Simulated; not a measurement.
`COc1ccc(-c2ccc(C#Cc3ccc(C#Cc4ccc(C#Cc5ccc(C#Cc6ccc(C(F)=C(F)F)cc6)cc5)cc4)cc3)cc2)cc1` with charge -1. The state is a doublet with charge -1. Geometry r2SCAN-D4/def2-SVP, that of the neutral singlet.

Cartesian coordinates in Å:
```
C 13.525 -1.359 13.406
O 12.227 -1.910 13.471
C 11.396 -1.722 12.419
C 10.111 -2.282 12.536
C 9.190 -2.142 11.507
C 9.507 -1.439 10.324
C 8.523 -1.291 9.234
C 7.571 -2.297 8.968
C 6.641 -2.163 7.944
C 6.623 -1.006 7.132
C 5.675 -0.862 6.089
C 4.852 -0.736 5.188
C 3.899 -0.590 4.151
C 3.939 0.525 3.280
C 3.004 0.669 2.265
C 1.984 -0.295 2.079
C 1.025 -0.147 1.046
C 0.193 -0.019 0.155
C -0.770 0.126 -0.873
C -1.885 -0.744 -0.949
C -2.830 -0.601 -1.954
C -2.701 0.417 -2.930
C -3.666 0.561 -3.957
C -4.502 0.683 -4.846
C -5.468 0.822 -5.872
C -6.660 0.056 -5.852
C -7.607 0.191 -6.856
C -7.403 1.095 -7.927
C -8.369 1.231 -8.954
C -9.205 1.346 -9.844
C -10.172 1.478 -10.871
C -9.934 2.303 -11.994
C -10.884 2.427 -12.999
C -12.113 1.737 -12.927
C -13.062 1.914 -14.015
F -12.664 2.721 -15.019
C -14.294 1.388 -14.169
F -15.057 1.629 -15.208
F -14.875 0.579 -13.307
C -12.355 0.912 -11.805
C -11.404 0.787 -10.802
C -6.212 1.860 -7.948
C -5.266 1.727 -6.942
C -1.585 1.285 -2.856
C -0.642 1.145 -1.849
C 1.943 -1.411 2.949
C 2.880 -1.556 3.961
C 7.577 0.006 7.393
C 8.500 -0.138 8.421
C 10.796 -0.886 10.227
C 11.736 -1.020 11.251
H 13.494 -0.259 13.304
H 14.104 -1.781 12.565
H 14.019 -1.619 14.350
H 9.860 -2.814 13.457
H 8.188 -2.562 11.634
H 7.581 -3.217 9.560
H 5.919 -2.960 7.749
H 4.721 1.276 3.417
H 3.044 1.534 1.599
H -1.993 -1.533 -0.201
H -3.688 -1.277 -2.002
H -6.826 -0.645 -5.030
H -8.524 -0.403 -6.830
H -8.988 2.844 -12.066
H -10.681 3.068 -13.860
H -13.293 0.362 -11.715
H -11.605 0.145 -9.940
H -6.044 2.560 -8.770
H -4.349 2.322 -6.967
H -1.476 2.074 -3.605
H 0.215 1.822 -1.800
H 1.161 -2.162 2.813
H 2.841 -2.421 4.628
H 7.569 0.913 6.783
H 9.204 0.675 8.621
H 11.089 -0.360 9.313
H 12.729 -0.585 11.122
```

Single mean-field runs in def2-SVP are fitted with def2-universal-jkfit.

Question: Estimate the α-spin orbital energies around the gap (eV) with PBE-D4/def2-SVP, PBE0-D4/def2-SVP.

Answer: 
```json
{"orbital": "HOMO−5", "PBE-D4/def2-SVP": "-4.15", "PBE0-D4/def2-SVP": "-5.31"}
{"orbital": "HOMO−4", "PBE-D4/def2-SVP": "-3.86", "PBE0-D4/def2-SVP": "-4.96"}
{"orbital": "HOMO−3", "PBE-D4/def2-SVP": "-3.49", "PBE0-D4/def2-SVP": "-4.50"}
{"orbital": "HOMO−2", "PBE-D4/def2-SVP": "-3.09", "PBE0-D4/def2-SVP": "-3.99"}
{"orbital": "HOMO−1", "PBE-D4/def2-SVP": "-2.67", "PBE0-D4/def2-SVP": "-3.40"}
{"orbital": "HOMO", "PBE-D4/def2-SVP": "-0.81", "PBE0-D4/def2-SVP": "-0.91"}
{"orbital": "LUMO", "PBE-D4/def2-SVP": "-0.53", "PBE0-D4/def2-SVP": "-0.22"}
{"orbital": "LUMO+1", "PBE-D4/def2-SVP": "-0.04", "PBE0-D4/def2-SVP": "0.44"}
{"orbital": "LUMO+2", "PBE-D4/def2-SVP": "0.19", "PBE0-D4/def2-SVP": "0.91"}
{"orbital": "LUMO+3", "PBE-D4/def2-SVP": "0.46", "PBE0-D4/def2-SVP": "1.07"}
{"orbital": "LUMO+4", "PBE-D4/def2-SVP": "0.61", "PBE0-D4/def2-SVP": "1.36"}
{"orbital": "LUMO+5", "PBE-D4/def2-SVP": "0.62", "PBE0-D4/def2-SVP": "1.47"}
{"orbital": "β HOMO", "PBE-D4/def2-SVP": "-2.59", "PBE0-D4/def2-SVP": "-3.29"}
{"orbital": "β LUMO", "PBE-D4/def2-SVP": "-0.70", "PBE0-D4/def2-SVP": "-0.09"}
```

Wall times with 78 atoms in the input: PBE-D4/def2-SVP single point, 17 s; PBE0-D4/def2-SVP single point, 29 s. They ran on one NVIDIA H100 GPU, with 5 threads of AMD EPYC 7R13. Launch command: `dft run in.yaml --threads 5 --pin off --events-out ev --progress --plain --max-ram 66560MiB --backend cuda --devices 0, --max-vram 37GiB`. The times give a sense of scale, and aren't a controlled comparison. The hosts and some GPUs were shared with other jobs. The program was a development build.
